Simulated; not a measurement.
All values below come from PBE-D3(BJ)/def2-TZVP // PBE0-D3(BJ)/def2-SVP. Isolated molecules, 0 K electronic values unless said otherwise. One relaxed conformer stands for a flexible species; it need not be the lowest.  In the def2 sets, heavy atoms carry core potentials.

Reference species (SMILES): `[CH3][Sn]([OH])([OH])[OH]` (neutral, multiplicity 1).

| Item | Value |
|---|---|
| HOMO | -6.78 eV |
| HOMO–LUMO gap | 4.93 eV |
| LUMO | -1.85 eV |

After one change: the HOMO decreases by 0.37 eV; the HOMO–LUMO gap falls by 0.06 eV; the LUMO falls by 0.43 eV.

Task: Name the change that produced these shifts. The new species is one of these.
(A) `[OH][Sn]([OH])([OH])[c]1ccccc1`
(B) `C[C](C)(C)[Sn]([OH])([OH])[OH]`
(C) `[OH][Sn]([OH])([OH])[CH2]C(F)(F)F`
(D) `[OH][Sn]([OH])([OH])[C](F)(F)F`

Result: C, `[OH][Sn]([OH])([OH])[CH2]C(F)(F)F`
